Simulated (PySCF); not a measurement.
C5H5F3O.
SMILES: `C=CC(OCF)=C(F)F`

Computed with PySCF, TDDFT CAM-B3LYP/def2-SVPD, vertical, gas phase, core orbitals frozen in the response. The structure is a single GFN2-xTB conformer in the gas phase; no vibrational or solvent corrections. Torsions of this conformer, `[CH2:1]=[CH:2][C:3]([O:4][CH2:5][F:6])=[C:7]([F:8])[F:9]`: C1–C2–C3–O4 1°, C2–C3–O4–C5 -172°, C3–O4–C5–F6 65°.

```
state  E (eV)  λ (nm)  ν̃ (cm⁻¹)       f  main configurations (H = HOMO, L = LUMO)
   S1    5.86   211.8      47220   0.510                                 H→L (97%)
   S2    6.29   197.1      50740  0.0041                               H→L+1 (82%)
   S3    6.96   178.2      56110  0.0037     H→L+2 (49%), H→L+5 (13%), H→L+3 (11%)
   S4    7.29   170.0      58810   0.025                               H→L+3 (73%)
   S5    7.30   169.9      58850   0.123                               H-1→L (94%)
   S6    7.51   165.2      60550   0.010     H→L+2 (35%), H→L+7 (13%), H→L+5 (11%)
   S7    7.83   158.4      63130   0.025                               H→L+4 (77%)
   S8    8.09   153.3      65220  0.0037                  H-3→L (54%), H→L+6 (23%)
```

Triplets, Tamm–Dancoff:

```tsv
state	E (eV)	λ (nm)	main configurations (H = HOMO, L = LUMO)
T1	3.29	376.8	H→L (91%)
T2	5.00	248.0	H-1→L (63%), H→L+8 (19%)
T3	6.04	205.4	H→L+1 (71%)
```

The lowest singlet lies at 5.86 eV (212 nm, ultraviolet) and is strong; its leading configuration is HOMO→LUMO (97%). The lowest level is also the most intense of those listed (f = 0.510). S4/S5 lie within about 0.01 eV of each other. Löwdin shares by element: HOMO carbon 71% or more (atoms not listed hold the other 29%); LUMO carbon 77% or more (atoms not listed hold the other 23%). The listed states span 2.23 eV, and the widest gap between neighbours is 0.67 eV (S2 to S3). Of the 8 states listed, 5 reach f = 0.01 and none stays under 0.0005. Weighted by f, the mean energy of these states is 6.27 eV. Singlets were solved by full linear response, triplets in the Tamm–Dancoff approximation.

The TDDFT CAM-B3LYP/def2-SVPD run behind this (14 atoms in its input) took 1.8 min (wall time) on one thread of Arm Neoverse N1, with a peak memory of 1.1 GiB. The host was shared with other jobs, which can slow a run.
